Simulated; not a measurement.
Values are calculated unless marked as measured or tabulated.
Species: Lu2+. Configuration: [Xe] 4f14 6s1. Code: a radial shooting solver on a logarithmic mesh with Libxc functionals. Model: scalar-relativistic Kohn-Sham, r2SCAN, spin-unpolarised, spherical densities, finite nucleus; meta-GGA in the generalised Kohn-Sham scheme; Fermi nuclear charge, rms radius 5.37 fm.

Radial electron density D(r) = 4 pi r^2 rho(r):

r (bohr),D(r) (e/bohr)
0.002083,19.28
0.002425,23.81
0.002823,29.17
0.003313,35.75
0.003857,42.90
0.004491,50.83
0.005228,59.34
0.006135,68.58
0.007142,77.13
0.008314,84.85
0.009679,91.04
0.01136,95.20
0.01322,96.46
0.01539,95.11
0.01792,91.80
0.02103,87.75
0.02448,85.44
0.0285,86.76
0.03318,92.97
0.03894,104.3
0.04533,116.9
0.05277,126.6
0.06143,129.2
0.07209,122.5
0.08393,110.6
0.09771,100.5
0.1137,98.96
0.1335,107.1
0.1554,115.9
0.1809,114.7
0.2106,99.00
0.2471,75.00
0.2877,59.10
0.3349,57.43
0.3899,64.55
0.4576,68.25
0.5327,61.28
0.6202,47.20
0.722,33.13
0.8472,22.98
0.9863,17.48
1.148,13.74
1.337,10.21
1.569,6.587
1.826,3.803
2.126,2.002
2.475,1.070
2.904,0.6332
3.381,0.4140
3.936,0.2463
4.582,0.1183
5.377,0.04047
6.26,0.01049
7.288,0.001889
8.484,0.0002265

D(r) has 4 maxima, at r = 0.0131, 0.0595, 0.166, 0.447 bohr, and minima at 0.0253, 0.108, 0.314 bohr, inside which lie 1.91, 11.06, 29.67 electrons.

Cost: the run behind this took 5.4 s on one thread (processor not recorded).
